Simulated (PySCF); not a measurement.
CH₅AlF₂S, neutral, multiplicity 1. Atoms are numbered in the order given.

```xyz
10

Al     0.1710    -0.6713     0.0000
F      1.0789    -0.5187    -1.4053
F      1.0789    -0.5187     1.4053
C     -1.4990    -1.6546     0.0000
H     -2.1045    -1.4214     0.8917
H     -2.1045    -1.4214    -0.8917
H     -1.3229    -2.7439     0.0000
S     -0.4961     1.8413     0.0000
H      0.4096     2.0587    -0.9839
H      0.4096     2.0587     0.9839
```
Charge 0, spin multiplicity 1.

Geometry optimised at B3LYP-D3(BJ)/def2-SVP. The structure was generated by enumeration; whether it is a known compound was not checked.

The numbers are results of M06-2X/def2-TZVP (PySCF), not measurements.

ESP charges are fitted to the potential on shells at 1.4 to 2.0 van der Waals radii. Atomic charges (e):

```csv
atom,Löwdin,IAO,meta-Löwdin,ESP fit
Al1,-0.33,1.33,1.18,1.20
F2,-0.06,-0.61,-0.58,-0.53
F3,-0.06,-0.61,-0.58,-0.53
C4,-0.50,[?],-0.67,-0.89
H5,0.14,0.15,0.13,0.18
H6,0.14,0.15,0.13,0.18
H7,0.14,0.16,0.13,0.19
S8,0.34,[?],-0.03,-0.18
H9,0.09,[?],0.14,0.19
H10,0.09,[?],0.14,0.19
```

Q: Complete the blanks. (An estimate is asked for; the answer gives what the named calculation found.)

A: 
- C4, IAO: -0.83
- S8, IAO: -0.02
- H9, IAO: 0.14
- H10, IAO: 0.14
